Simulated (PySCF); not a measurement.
CH3Li (SMILES [Li][CH3]), singlet, geometry from GFN2-xTB (such geometries of metal compounds can be far from the true shape).

Here is a job for PySCF.
```python
from pyscf import gto, scf, dft

mol = gto.Mole()
mol.atom = '''
    Li   -1.060160   -0.632233   -0.930435
    C     0.253885    0.151406    0.222818
    H     0.808482   -0.584316    0.813889
    H    -0.168542    0.848263    0.953692
    H     1.017232    0.724319   -0.313187
'''
mol.basis = 'cc-pvdz'
mol.charge = 0
mol.spin = 0
mol.verbose = 4
mol.build()

mf = dft.RKS(mol)
mf.xc = 'wb97x_v'
mf = mf.density_fit(auxbasis='def2-universal-jkfit')
mf.kernel()
```

Predict the nuclear repulsion energy from DF-WB97X-V/cc-pVDZ (PySCF).

16.4486 Eh

Predict the number of basis functions from DF-WB97X-V/cc-pVDZ.

43

What is the computed dipole moment (DF-WB97X-V/cc-pVDZ)?

5.41 D
